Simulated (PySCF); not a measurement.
Geometries of 2 isomers of C6H3N, from PBE0-D3(BJ)/def2-SVP geometry optimisation, gas phase (PySCF). One conformer each, no zero-point energy, no frequencies.

**Question.** Which is lower in electronic energy at this level?
A.
```xyz
10
angstrom
C     -1.453    2.292    0.026
C     -1.293    1.106    0.196
C     -1.103   -0.328    0.402
C      0.290   -0.750    0.309
C      1.447   -1.111    0.235
C      2.756   -1.524    0.153
N      3.861   -1.877    0.086
H     -1.598    3.346   -0.126
H     -1.697   -0.895   -0.337
H     -1.496   -0.619    1.393
```
B.
```xyz
10
angstrom
C     -2.148    0.655   -1.377
C     -1.050    0.316   -0.501
C     -0.123    0.029    0.240
C      0.911   -0.291    1.065
C      1.841   -0.579    1.807
C      2.880   -0.901    2.637
N      3.765   -1.176    3.342
H     -1.947    1.597   -1.911
H     -2.308   -0.135   -2.127
H     -3.081    0.778   -0.806
```

**Answer.** B. That is `CC#CC#CC#N` (methylcyanodiacetylene), 16.6 kcal/mol below the other.

```tsv
SMILES	atoms numbered as above	E (Eh)	relative (kcal/mol)	relative (kJ/mol)	dipole (D)
CC#CC#CC#N	[CH3:1][C:2]#[C:3][C:4]#[C:5][C:6]#[N:7]	-284.50785	0.0	0.0	6.34
C#CCC#CC#N	[CH:1]#[C:2][CH2:3][C:4]#[C:5][C:6]#[N:7]	-284.48143	16.6	69.4	4.69
```

Of two timed runs behind this (PBE0-D3(BJ)/def2-SVP geometry optimisation; inputs of 10 atoms), the shorter took 8.6 s of wall time and the longer 26 s, on one thread (processor not recorded).
